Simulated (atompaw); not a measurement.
# PBEsol PAW (atompaw) dataset for francium (Fr), scalar-relativistic all-electron reference.

francium (Fr), PAW, made with atompaw 4.2.0.5 (PBEsol, scalar-relativistic). Core [Xe] 4f14 5d10 6s2, reference 6p6 6d1 7s0 7p0. Waves: 7s (bound, empty): rc 3.00 bohr; 7s channel at 4.8 Ry: rc 3.00 bohr; 6p (bound): rc 2.95 bohr; 7p (bound, empty): rc 3.00 bohr; 6d (bound): rc 3.00 bohr; 6d channel at 1.15 Ry: rc 3.00 bohr. Local part: bessel scheme, radius 2.25 bohr. Core correction: smooth core density matched at 2.05 bohr. Augmentation charge: sinc compensation charge, radius 2.40 bohr; PAW radius 3.00 bohr; waves and projectors: custom polynom2 7 10 vanderbiltortho.

All-electron outer shells of the reference configuration (PBEsol, scalar-relativistic, ld1.x):

| shell | level (eV) | outermost node (bohr) | outermost maximum (bohr) |
| --- | --- | --- | --- |
| 5d | -58.29 | 0.47 | 0.90 |
| 6s | -29.19 | 0.88 | 1.58 |
| 6p | -12.90 | 1.01 | 1.93 |
| 7s | -2.49 | 2.11 | 4.47 |
| 7p | -0.97 | 2.79 | 7.65 |
| 6d | -0.61 | 1.29 | 3.99 |

(1) Estimate the cutoffs (Ry, on a coarse ladder) from which the occupation-weighted sum of valence levels, in a spherical-Bessel basis at the reference potential, stays within 10 and 1 mRy of its value at 400 Ry.

(2) What does a ghost test show?

(3) Is the overlap operator S = 1 + Σ q|β⟩⟨β| positive definite (Bessel basis up to 400 Ry)?

(4) Which valence shell sets the plane-wave cutoff?

## Answers

(1) 18 Ry and 45 Ry.

(2) Ghost state, extra bound levels that the all-electron valence spectrum of the same l lacks: s at -10.4 eV. A true bound ghost makes a file unfit for plane-wave use.

(3) Yes: its lowest eigenvalue is 0.27 (s channel).

(4) 6p: its level needs 25 Ry to come within 1 mRy, against 10 Ry for 6d.

Cost: the atompaw run behind this took 52 s of wall time on one thread (processor not recorded).
